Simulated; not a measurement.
CH3ClSi, SMILES `[SiH3][C]Cl` (lower triplet) (charge 0, multiplicity 3). This triplet lies 0.35 eV below the relaxed singlet at the level frozen-core CCSD(T)/cc-pVTZ.

Cartesian coordinates (Å):
SMILES: [SiH3][C]Cl
```xyz
6

Si    -0.5937     0.0032    -0.0236
C      1.1619    -0.4618    -0.2262
Cl     2.6524     0.1028     0.1751
H     -1.4022    -1.0470    -0.6868
H     -0.9540     0.0802     1.4188
H     -0.8644     1.3226    -0.6574
```
Charge 0, spin multiplicity 3.

Give the natural occupations of the active orbitals, the CASSCF energy and the corrected energy for frozen-core SC-NEVPT2@CASSCF(6e,6o)/cc-pVTZ // PBE0-D3(BJ)/def2-TZVP.


| Property | Result |
|---|---|
| natural occupations | 1.98, 1.98, 1.00, 1.00, 0.02, 0.01 |
| CASSCF energy | -788.0268 Ha |
| corrected energy | -788.4153 Ha |
